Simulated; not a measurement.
Reactions of AlH6N3, SMILES `[NH2][Al]([NH2])[NH2]`.

Computed with an electronic-structure code on PBE0-D4/def2-TZVP structures; ΔE is electronic, products minus reactants. CCSD(T)/CBS adds triple-zeta CCSD(T) − MP2 to the extrapolated MP2 energy (def2 sets, frozen cores). This one scheme is used for every species. DFT in def2-TZVPP. B3LYP here is the variant with VWN-RPA as its local correlation; programs differ in this. def2 core potentials past Kr. For Br, Cd outer-core shells are correlated without core-valence functions, which leaves a few kJ/mol of doubt a bond. Scalar relativity is left out up to krypton. One conformer a species, not always the lowest.

```
                                                                                       reaction  ωB97M-V (eV)  ωB97X-V (eV)  B2PLYP (eV)  B3LYP-D4 (eV)  CCSD(T)/CBS(def2) (eV)
                          `[NH2][Al]([NH2])[NH2]` + `CCCBO` → `C[CH2][Al]([NH2])[NH2]` + `NCBO`          1.21          1.21         1.25           1.21                    1.29
                        `[NH2][Al]([NH2])[NH2]` + `O[SiH3]` → `[NH2][Al]([NH2])[O][SiH3]` + NH₃         -0.84         -0.85        -0.87          -0.88                   -0.85
                                `[NH2][Al]([NH2])[NH2]` + `C#C` → `C#[C][Al]([NH2])[NH2]` + NH₃          0.11          0.11         0.11           0.11                    0.12
                                   `[NH2][Al]([NH2])[NH2]` + H₂S → `[NH2][Al]([NH2])[SH]` + NH₃         -0.33         -0.33        -0.31          -0.31                   -0.33
                                   `[NH2][Al]([NH2])[NH2]` + H₂O → `[NH2][Al]([NH2])[OH]` + NH₃         -0.55         -0.55        -0.58          -0.56                   -0.53
            `[NH2][Al]([NH2])[NH2]` + `CO[SiH2][SiH3]` → `[NH2][Al]([NH2])[SiH2][SiH3]` + `CON`          3.69          3.58         3.75           3.64                    3.75
`[NH2][Al]([NH2])[NH2]` + `[OH][Al]([Br])[Br]` → `[NH2][Al]([NH2])[OH]` + `[NH2][Al]([Br])[Br]`         -0.15         -0.15        -0.15          -0.15                   -0.15
                    `[NH2][Al]([NH2])[NH2]` + `COCC(=N)O` → `N=[C](O)[Al]([NH2])[NH2]` + `COCN`          1.25          1.24         1.23           1.20                    1.28
  `[NH2][Al]([NH2])[NH2]` + `[OH][Cd][O][SiH3]` → `[NH2][Al]([NH2])[O][SiH3]` + `[NH2][Cd][OH]`         -0.46         -0.45        -0.50          -0.51                   -0.48
                      `[NH2][Al]([NH2])[NH2]` + `N=C(O)Br` → `[NH2][Al]([NH2])[Br]` + `N=C(N)O`         -1.55         -1.58        -1.51          -1.49                   -1.50
```

Largest T1 diagnostic: 0.016, for `[OH][Cd][O][SiH3]`.

Wall-clock times of runs on species here (3 to 14 atoms): PBE0-D4/def2-TZVPP single point (26 runs), 0.2 to 13 s each on 2 to 4 threads; B3LYP-D4/def2-TZVPP single point (26 runs), 0.25 to 18 s each on 2 to 4 threads; wB97X-V/def2-TZVPP single point (26 runs), 0.45 to 28 s each on 2 to 4 threads; wB97M-V/def2-TZVPP single point (26 runs), 0.55 to 28 s each on 2 to 4 threads; CCSD(T)/def2-TZVPP single point (26 runs), 0.3 s to 9.6 min each on 2 to 4 threads, plus one NVIDIA H100 GPU for 5 of the runs; PBE0-D4/def2-TZVP vibrational analysis (23 runs), 0.8 s to 4 min each on 2 to 4 threads. They ran on various AMD EPYC, Arm Neoverse and Intel Xeon processors (where recorded). Some hosts and some GPUs were shared, and the program was a development build.
